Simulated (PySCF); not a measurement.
The PySCF input:
```python
from pyscf import gto, scf, ci

mol = gto.Mole()
mol.atom = '''
    O     0.07094020    0.00288768    0.03133554
    H    -0.02512652    0.80502202   -0.52984156
    H     0.02737561   -0.82471664   -0.49851471
    H    -0.56977067   -0.00340678    0.77767195
'''
mol.basis = 'aug-cc-pvdz'
mol.charge = 1
mol.verbose = 4
mol.build()

mf = scf.RHF(mol)
mf.kernel()

myci = ci.CISD(mf)
myci.kernel()
print('E(CISD) = %.10f' % myci.e_tot)
```

Give the total energy at the level CISD/aug-cc-pVDZ run with PySCF.

-76.5344 Eh

Give the nuclear repulsion energy at the level CISD/aug-cc-pVDZ.

13.8848 Eh

Estimate the SCF-reference HOMO energy that CISD/aug-cc-pVDZ returns for this input.

-25.91 eV
